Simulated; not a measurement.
Correlation energies from several functionals, in hartree. Species: Ar [Ar]; Hf4+ [Xe] 4f14; As [Ar] 3d10 4s2 4p3; Se+ [Ar] 3d10 4s2 4p3; Md86+ [Ne] 3s2 3p3. All-electron calculation, non-relativistic Kohn-Sham, PBE, spin-polarised, spherical densities, point nucleus. Program: a radial shooting solver on a logarithmic mesh with Libxc functionals. Every spin shell is full or empty, so the densities are truly spherical. Functionals are evaluated on that one density, not self-consistently.

functional,Ar,Hf4+,As,Se+,Md86+
PW92,-1.4238,-7.1723,-2.9270,-2.9851,-2.0822
VWN5,-1.4302,-7.2024,-2.9411,-2.9995,-2.0872
PZ,-1.4218,-7.1766,-2.9214,-2.9793,-2.0779
Wigner,-0.92992,-3.7061,-1.6709,-1.6819,-0.76245
PBEsol,-0.81722,-4.6649,-1.7847,-1.8161,-0.80531
PW91,-0.76876,-4.4735,-1.6918,-1.7237,-0.85277
AM05,-1.2937,-6.7451,-2.7020,-2.7579,-1.8975
SCAN,-0.69195,-4.2044,-1.5690,-1.5934,-0.69994
B95,-0.81605,-5.1871,-1.8590,-1.9034,-1.1943
Tao-Mo,-0.65019,-4.0627,-1.4861,-1.5143,-0.62662

Time and hardware: 5 timed runs behind this needed 0.09 to 0.2 s of wall time each (median 0.14 s), on one thread (processor not recorded).
